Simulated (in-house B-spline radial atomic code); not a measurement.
Inner levels of hassium as electrons are removed. A shift is the extra binding of the orbital against the neutral atom ([Rn] 5f14 6d6 7s2). Computed with a B-spline radial code for spherical atoms: non-relativistic Hartree-Fock, average of the configuration, point nuclei.

For ions that NIST doesn't list, the configuration is carried over from the isoelectronic series.

This level leaves out relativity, spin-orbit splitting included, which matters for heavy ions.

| ion | configuration | shift of 3p (eV) | shift of 4f (eV) | shift of 4d (eV) | radius of 3p (bohr) | radius of 4f (bohr) | radius of 4d (bohr) | Σ<r²> (bohr²) | change of density at nucleus (bohr⁻³) |
| --- | --- | --- | --- | --- | --- | --- | --- | --- | --- |
| Hs40+ | [Xe] 4f14 | 1361.38 | 1311.73 | 1302.08 | 0.13484 | 0.25742 | 0.28005 | 5.6575 | 463.72 |
| Hs41+ | [Kr] 4d10 4f14 5s2 5p5 | 1416.13 | 1363.67 | 1353.31 | 0.13483 | 0.25701 | 0.27973 | 5.3046 | 519.16 |
| Hs42+ | [Kr] 4d10 4f14 5s2 5p4 | 1471.38 | 1416.03 | 1404.95 | 0.13481 | 0.2566 | 0.27939 | 4.9579 | 575.5 |
| Hs43+ | [Kr] 4d10 4f14 5s2 5p3 | 1527.12 | 1468.81 | 1456.99 | 0.13479 | 0.25618 | 0.27905 | 4.6173 | 632.74 |
| Hs44+ | [Kr] 4d10 4f14 5s2 5p2 | 1583.36 | 1522.02 | 1509.44 | 0.13477 | 0.25575 | 0.27871 | 4.2826 | 690.9 |
| Hs45+ | [Kr] 4d10 4f14 5s2 5p1 | 1640.08 | 1575.65 | 1562.29 | 0.13475 | 0.25532 | 0.27836 | 3.9537 | 749.96 |
| Hs46+ | [Kr] 4d10 4f14 5s2 | 1697.3 | 1629.69 | 1615.53 | 0.13473 | 0.25489 | 0.27801 | 3.6304 | 809.93 |
| Hs47+ | [Kr] 4d10 4f14 5s1 | ? | ? | ? | ? | ? | ? | ? | ? |
| Hs48+ | [Kr] 4d10 4f14 | 1813.36 | 1739.46 | 1723.68 | 0.13469 | 0.25402 | 0.27729 | 3.0096 | -1521.66 |
| Hs49+ | [Kr] 4d10 4f13 | ? | ? | ? | ? | ? | ? | ? | ? |
| Hs50+ | [Kr] 4d10 4f12 | ? | ? | ? | ? | ? | ? | ? | ? |
| Hs51+ | [Kr] 4d10 4f11 | 2115.55 | 2002.23 | 1968.91 | 0.13444 | 0.24852 | 0.27304 | 2.7052 | -1265.53 |
| Hs52+ | [Kr] 4d10 4f10 | 2218.74 | 2091.81 | 2052.29 | 0.13435 | 0.24676 | 0.27164 | 2.6091 | -1176.09 |

(1) Fill in the row of Hs47+.

(2) Fill in the row of Hs49+.

(3) Fill in the row of Hs50+.

Results:

(1) shift of 3p (eV): 1755.1; shift of 4f (eV): 1684.38; shift of 4d (eV): 1669.41; radius of 3p (bohr): 0.13471; radius of 4f (bohr): 0.25446; radius of 4d (bohr): 0.27765; Σ<r²> (bohr²): 3.3175; change of density at nucleus (bohr⁻³): -342.34.

(2) shift of 3p (eV): 1912.85; shift of 4f (eV): 1826.05; shift of 4d (eV): 1804.6; radius of 3p (bohr): 0.13461; radius of 4f (bohr): 0.25215; radius of 4d (bohr): 0.27586; Σ<r²> (bohr²): 2.9054; change of density at nucleus (bohr⁻³): -1438.29.

(3) shift of 3p (eV): 2013.58; shift of 4f (eV): 1913.64; shift of 4d (eV): 1886.35; radius of 3p (bohr): 0.13452; radius of 4f (bohr): 0.25032; radius of 4d (bohr): 0.27444; Σ<r²> (bohr²): 2.8039; change of density at nucleus (bohr⁻³): -1352.92.

Run times: 14 timed runs behind this took 0.05 to 0.18 s of wall time each (median 0.1 s), on one thread (processor not recorded).
